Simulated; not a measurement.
Nd49+, configuration [Ne] 3s1.

Calculated with a radial shooting solver on a logarithmic mesh with Libxc functionals: Dirac Kohn-Sham, BP86, spin-unpolarised, spherical densities, finite nucleus; Fermi nuclear charge, rms radius 4.9123 fm.

Energy parts (eV):
total: -194611.94
kinetic: 213348.01
electron-nucleus: -423498.48
Hartree: 18539.61
exchange-correlation: -3001.08

Orbitals (lengths in bohr, moments of r in powers of bohr; r(90%) holds 90 % of the orbital's charge):
orbital  occ.  eigenvalue (eV)      <r^2>      <r^4>  r(90%)      <r>
1s1/2       2        -46938.57  0.0007584  1.519e-06  0.0426  0.02361
2s1/2       2        -10363.22    0.01152  0.0002262   0.153  0.09871
2p1/2       2        -10039.33   0.008375  0.0001395   0.135  0.08257
2p3/2       4        -9498.553   0.009525  0.0001746   0.143  0.08867
3s1/2       1        -4262.276    0.06382   0.005937   0.344   0.2365

The highest occupied level is 3s1/2 at -4262.3 eV. For comparison, the ionisation energy in NIST's Atomic Spectra Database is 4302 eV (theoretical). In exact Kohn-Sham theory the highest level is minus the ionisation energy, but local and semilocal functionals leave it too shallow, through self-interaction and a potential that decays too fast; potentials with the right tail come closer. Summed over all electrons, <r^2> = 0.1432 bohr^2, which gives a Langevin (diamagnetic) susceptibility term of -0.113 x 10^-6 cm^3/mol. The density falls to 0.001 e/bohr^3 at r = 0.62 bohr.

Beside tabulated values, note that spin-unpolarised runs miss the spin-polarisation part of the exchange energy of open shells.

Time and hardware: the calculation behind this needed 0.07 s of wall time on one thread (processor not recorded).
